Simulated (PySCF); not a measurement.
CH₃O₃Re (SMILES [CH3][Re](=[O])(=[O])=[O]), singlet, at a GFN2-xTB geometry (such geometries of metal compounds can be far from the true shape) (core potentials on Re).

Input for PySCF:
```python
from pyscf import gto, scf, dft

mol = gto.Mole()
mol.atom = '''
    Re    0.06874118   -0.12694771   -0.06206747
    O     1.20409994    0.71141375   -0.92250863
    O     0.49430691   -0.80148520    1.38573825
    O    -1.28320559   -0.67670116   -0.83812129
    C    -0.89001532    1.64363512    0.80360865
    H    -0.15488768    2.19502798    1.39106321
    H    -1.71349648    1.32519993    1.44394246
    H    -1.26872215    2.27322082   -0.00246365
'''
mol.basis = 'def2-sv(p)'
mol.ecp = {'Re': 'def2-sv(p)'}
mol.verbose = 4
mol.build()

mf = dft.RKS(mol)
mf.xc = 'pw91,pw91'
mf.kernel()
mf.analyze()
```

Q: What dipole moment does PW91/def2-SV(P) (PySCF) give?

A: 1.59 D

Q: What is the computed HOMO energy (PW91/def2-SV(P))?

A: -8.20 eV

Q: Give the nuclear repulsion energy at the level PW91/def2-SV(P).

A: 229.0986 Eh

Q: What HOMO-LUMO gap does PW91/def2-SV(P) give?

A: 4.45 eV

Q: What total energy does PW91/def2-SV(P) give?

A: -343.7238 Eh

Q: Predict the number of basis functions from PW91/def2-SV(P).

A: 87
